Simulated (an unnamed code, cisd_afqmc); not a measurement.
Species: CH₂S, charge 0, singlet. CH2S (SMILES S=C).
B3LYP-D3(BJ)/def2-TZVP minimum from the unnamed code:
```xyz
4

C     -0.9907     0.1914    -0.1620
S      0.5657    -0.1093     0.0925
H     -1.3280     1.0050    -0.8021
H     -1.7796    -0.4045     0.2939
```

Atomisation energy term by term, kcal/mol (programs: unnamed code, cisd_afqmc). UHF or UKS for unpaired electrons; spin-orbit terms are left out. Correlated methods leave the cores frozen. Rows without X2C or -DK are non-relativistic. AFQMC/CISD: phaseless, guided by CISD from CCSD amplitudes; bars are statistical, one sigma. Outlying blocks are dropped, and bars are widened where a walk drifts. Over all cases where full CI ran beside it in this data, AFQMC minus full CI had a median of +0.1 mEh and passed +0.4 mEh in a tenth of the cases. CBS(X,Y): correlation extrapolated as X^-3, Hartree-Fock from the larger set (Q,5: extrapolated as (X+1)exp(-9√X)). A bracket is a step between two methods taken in the basis named. '+ core + X2C': CCSD(T) terms for core correlation (cc-pwCVTZ, 1s frozen past Ne) and scalar relativity (cc-pVTZ-DK). Where a partner has so few electrons that a lower coupled-cluster level is exact, that level stands in. The restricted determinant of CH2S (C=S, singlet) is unstable towards broken spin symmetry in at least one set run.

| term | basis | kcal/mol |
|---|---|---|
| Hartree-Fock | CBS(cc-pV(Q+d)Z,cc-pV(5+d)Z) | 225.63 |
| CCSD correlation | CBS(cc-pV(Q+d)Z,cc-pV(5+d)Z) | 91.35 |
| (T) | CBS(cc-pV(Q+d)Z,cc-pV(5+d)Z) | 8.00 |
| CCSDT(Q) - CCSD(T) | cc-pV(Q+d)Z | 0.27 |
| CCSDTQ - CCSDT(Q) | cc-pV(D+d)Z | -0.06 |
| core correlation | cc-pwCVTZ | 1.37 |
| scalar relativity | X2C, cc-pVTZ-DK | -0.41 |
| minus zero-point energy | B3LYP-D3(BJ)/def2-TZVP, harmonic | -15.48 |
| sum: D0 |  | 310.7 |

The step beyond CCSD(T) by other levels: CCSDTQ in cc-pV(D+d)Z 0.46; AFQMC/CISD in cc-pV(D+d)Z 0.11 ± 0.18; CCSDT(Q) in cc-pV(D+d)Z 0.51; AFQMC/CISD in cc-pV(T+d)Z -0.29 ± 0.21; CCSDT(Q) in cc-pV(T+d)Z 0.30 kcal/mol.
